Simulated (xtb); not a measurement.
xtb input (GFN1-xTB):

```bash
xtb mol.xyz --gfn 1 --opt tight --chrg 0 --uhf 1
```
mol.xyz:
```
4

Cl    -0.04437157    -1.69641557     0.34948186
Si    -0.52029828     0.06651973    -0.60843415
Cl     0.47564959     1.64401686     0.26999675
H     -0.04755029    -0.04049805    -2.01305818
```

Output:

```
           -------------------------------------------------
          |                Calculation Setup                |
           -------------------------------------------------

           -------------------------------------------------
          |                 G F N 1 - x T B                 |
           -------------------------------------------------

        Reference                      10.1021/acs.jctc.7b00118
      * Hamiltonian:
        H0-scaling (s, p, d)           1.850000    2.250000    2.000000
        zeta-weighting                 0.000000
      * Dispersion:
        s8                             2.400000
        a1                             0.630000
        a2                             5.000000
        s9                             0.000000
      * Repulsion:
        kExp                           1.500000
        rExp                           1.000000
      * Coulomb:
        alpha                          2.000000
        third order                    atomic
        anisotropic                    false
      * Halogen bond correction:
        rad-scale                      1.300000
        damping                        0.440000

          ...................................................
          :                      SETUP                      :
          :.................................................:
          :  # basis functions                  32          :
          :  # atomic orbitals                  29          :
          :  # shells                           11          :
          :  # electrons                        19          :
          :  # halogen bonds                     0          :
          :  max. iterations                   250          :
          :  Hamiltonian                  GFN1-xTB          :
          :  restarted?                      false          :
          :  GBSA solvation                  false          :
          :  PC potential                    false          :
          :  electronic temp.          300.0000000     K    :
          :  accuracy                    1.0000000          :
          :  -> integral cutoff          0.2500000E+02      :
          :  -> integral neglect         0.1000000E-07      :
          :  -> SCF convergence          0.1000000E-05 Eh   :
          :  -> wf. convergence          0.2000000E-04 e    :
          :  Broyden damping             0.4000000          :
          :  net charge                          0          :
          :  unpaired electrons                  1          :
          ...................................................

 iter      E             dE          RMSdq      gap      omega  full diag
   1    -10.9705171 -0.109705E+02  0.588E+00    4.03       0.0  T
   2    -10.9852604 -0.147433E-01  0.321E+00    4.01       1.0  T
   3    -10.9856931 -0.432748E-03  0.894E-01    3.97       1.0  T
   4    -10.9859937 -0.300603E-03  0.150E-01    3.97       1.0  T
   5    -10.9860144 -0.207043E-04  0.253E-02    3.98       2.0  T
   6    -10.9860144  0.393396E-08  0.656E-03    3.98       7.6  T
   7    -10.9860146 -0.160714E-06  0.432E-04    3.98     115.6  T
[...]
         :::::::::::::::::::::::::::::::::::::::::::::::::::::
         ::                     SUMMARY                     ::
         :::::::::::::::::::::::::::::::::::::::::::::::::::::
         :: total energy             -10.960651532502 Eh    ::
         :: gradient norm              0.000012273385 Eh/a0 ::
         :: HOMO-LUMO gap              4.055812044890 eV    ::
         ::.................................................::
         :: SCC energy               -10.993319665946 Eh    ::
         :: -> electrostatic           0.001471248713 Eh    ::
         :: repulsion energy           0.034164323324 Eh    ::
         :: dispersion energy         -0.001496189880 Eh    ::
         :: halogen bond corr.         0.000000000000 Eh    ::
         :: add. restraining           0.000000000000 Eh    ::
         :: total charge              -0.000000000000 e     ::
         :::::::::::::::::::::::::::::::::::::::::::::::::::::

           -------------------------------------------------
          |                Property Printout                |
           -------------------------------------------------

    * Orbital Energies and Occupations

         #    Occupation            Energy/Eh            Energy/eV
      -------------------------------------------------------------
         1        2.0000           -0.9124085             -24.8279
         2        2.0000           -0.9109204             -24.7874
         3        2.0000           -0.5920704             -16.1111
         4        2.0000           -0.4996823             -13.5970
         5        2.0000           -0.4968583             -13.5202
         6        2.0000           -0.4897219             -13.3260
         7        2.0000           -0.4812511             -13.0955
         8        2.0000           -0.4661733             -12.6852
         9        2.0000           -0.4606393             -12.5346
        10        1.0000           -0.3263646              -8.8808 (HOMO)
        11                         -0.1773162              -4.8250 (LUMO)
        12                         -0.1645169              -4.4767
        13                         -0.1042614              -2.8371
        14                         -0.0597403              -1.6256
        15                         -0.0594478              -1.6177
        16                         -0.0564162              -1.5352
        17                         -0.0443242              -1.2061
        18                         -0.0436084              -1.1866
        19                         -0.0410040              -1.1158
        20                         -0.0398103              -1.0833
        21                         -0.0360490              -0.9809
       ...                                ...                  ...
        29                          1.2673162              34.4854
      -------------------------------------------------------------
                  HL-Gap            0.1490484 Eh            4.0558 eV
             Fermi-level           -0.3226712 Eh           -8.7803 eV

  Mulliken/CM5 charges         n(s)   n(p)   n(d)
     1Cl   -0.10233 -0.05829   1.890  5.210  0.002
     2Si    0.25820  0.08420   1.316  1.615  0.811
     3Cl   -0.10233 -0.05829   1.890  5.210  0.002
     4H    -0.05354  0.03238   1.054  0.000  0.000

Wiberg/Mayer (AO) data.
largest (>0.10) Wiberg bond orders for each atom

 ---------------------------------------------------------------------------
     #   Z sym  total        # sym  WBO       # sym  WBO       # sym  WBO
 ---------------------------------------------------------------------------
     1  17 Cl   1.498 --     2 Si   1.437
     2  14 Si   3.827 --     3 Cl   1.437     1 Cl   1.437     4 H    0.953
Note: The following floating-point exceptions are signalling: IEEE_DENORMAL
normal termination of xtb
     3  17 Cl   1.498 --     2 Si   1.437
     4   1 H    1.011 --     2 Si   0.953
 ---------------------------------------------------------------------------

Topologies differ in total number of bonds
Writing topology from bond orders to xtbtopo.mol

 dipole moment from electron density (au)
     X       Y       Z
  -0.4251   0.0561  -0.4224  total (Debye):    1.530

           -------------------------------------------------
          |                Geometry Summary                 |
           -------------------------------------------------

      molecular mass/u    :       99.9993146
   center of mass at/Å    :        0.0012825       0.0000130       0.0089370
  moments of inertia/u·Å² :        0.3058502E+02   0.2001216E+03   0.2276378E+03
rotational constants/cm⁻¹ :        0.5511729E+00   0.8423695E-01   0.7405463E-01

 * 3 selected distances

     #   Z          #   Z                                           value/Å
     1  17 Cl       2  14 Si                                      2.0309215
     2  14 Si       3  17 Cl                                      2.0309215 (max)
     2  14 Si       4   1 H                                       1.4659263 (min)

 * 2 distinct bonds (by element types)

   Z      Z             #   av. dist./Å        max./Å        min./Å
   1 H   14 Si          1     1.4659263     1.4659263     1.4659263
  14 Si  17 Cl          2     2.0309215     2.0309215     2.0309215

optimized geometry written to: xtbopt.xyz

           -------------------------------------------------
          | TOTAL ENERGY              -10.960651532502 Eh   |
          | GRADIENT NORM               0.000012273385 Eh/α |
          | HOMO-LUMO GAP               4.055812044890 eV   |
           -------------------------------------------------

------------------------------------------------------------------------
------------------------------------------------------------------------
 total:
 SCF:
 ANC optimizer:
```
